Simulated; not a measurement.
Reactions of C2H8O2Si2, SMILES `C=C[SiH2][SiH](O)O`.

Program: an electronic-structure code. Geometries: PBE0-D4/def2-TZVP. ΔE: electronic, gas phase. CBS: MP2 limit from def2 TZ/QZ plus the TZ coupled-cluster correction, frozen cores. This one scheme is used for every species. Functionals use def2-TZVPP. Each species was taken in one conformer, which may not be the lowest.

| reaction | CCSD/CBS(def2) (eV) | PBE0-D4 (eV) | MP2/CBS(def2) (eV) | CCSD(T)/CBS(def2) (eV) |
| --- | --- | --- | --- | --- |
| `C=C[SiH2][SiH](O)O` + `O[SiH](F)F` → `C=C[SiH2]O[SiH](F)F` + `O[SiH2]O` | -1.35 | -1.11 | -1.36 | -1.30 |
| `C=C[SiH2][SiH](O)O` + `N[SiH](Cl)Cl` → `C=C[SiH2]N[SiH](Cl)Cl` + `O[SiH2]O` | -0.80 | -0.63 | -0.88 | -0.79 |
| `C=C[SiH2][SiH](O)O` + `C[SiH2]N` → `C[SiH2]N[SiH](O)O` + `C=C[SiH3]` | -1.04 | -0.87 | -1.07 | -1.02 |
| `C=C[SiH2][SiH](O)O` + `N[SiH3]` → `C=C[SiH2]N[SiH3]` + `O[SiH2]O` | -0.82 | -0.62 | -0.87 | -0.79 |
| `C=C[SiH2][SiH](O)O` + `[OH][AlH2]` → `O[SiH](O)[O][AlH2]` + `C=C[SiH3]` | -1.66 | -1.42 | -1.65 | -1.61 |

Largest T1 diagnostic: 0.013, for `C=C[SiH2][SiH](O)O`.

Wall times of runs on species here: PBE0-D4/def2-TZVP vibrational analysis (8 runs), 15 s to 3.1 min each. They ran on 2 to 4 threads of various AMD EPYC and Arm Neoverse processors (where recorded). Some shared hosts; development build.
